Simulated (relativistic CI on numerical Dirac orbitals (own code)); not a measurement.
**Radial parameters of No²⁰⁺**

Computed by Dirac-Coulomb-Breit CI, separate exchange-only KLI orbitals for each configuration, QED by a radiative potential, unscaled Slater integrals (own radial code, finite nucleus).

Slater integrals F^k, G^k are unscaled and averaged over j, outside the closed core [Xe] 4f14; ζ comes from projecting the Hamiltonian with its Breit term on Σ l·s of the shell.

- 5d¹⁰5f²6s²: F^2(5f,5f) = 134840, F^4(5f,5f) = 91475, F^6(5f,5f) = 68658, ζ(5f) = 8516.9 cm⁻¹; <r>(5f) = 0.7626, <r^2>(5f) = 0.6612 (bohr units).
- 5d¹⁰5f³6s: F^2(5f,5f) = 134370, F^4(5f,5f) = 91148, F^6(5f,5f) = 68403, ζ(5f) = 8377.5, G^3(5f,6s) = 53199 cm⁻¹; <r>(5f) = 0.7657, <r^2>(5f) = 0.6664, <r>(6s) = 0.995, <r^2>(6s) = 1.097 (bohr units).
- 5d¹⁰5f6s²6p: ζ(5f) = 8797.7, F^2(5f,6p) = 89204, G^2(5f,6p) = 39965, G^4(5f,6p) = 33719, ζ(6p) = 209140 cm⁻¹; <r>(5f) = 0.7576, <r^2>(5f) = 0.6526, <r>(6p) = 1.1, <r^2>(6p) = 1.346 (bohr units).

Averages of the first 10 configurations, taken without configuration mixing, which lowers the lowest level and can move excited configurations by several eV; other configurations of the list can lie among them:

```csv
Configuration,Parity,States,Average energy above the lowest level (eV)
5d¹⁰5f²6s²,even,91,5.8
5d¹⁰5f³6s,odd,728,26.0
5d¹⁰5f6s²6p,even,84,44.1
5d¹⁰5f²6s6p,odd,1092,64.1
5d¹⁰5f6s6p²,odd,420,104.5
5d¹⁰5f²6s6d,even,1820,134.1
5d¹⁰5f6s²5g,odd,252,154.8
5d⁹5f³6s²,odd,3640,170.7
5d¹⁰5f6s²6d,odd,140,116.1
5d¹⁰6s²6p6d,odd,60,157.2
```

Timing: the run behind this took 2.4 s of wall time on one thread of Arm Neoverse V1. The host was shared with other jobs.
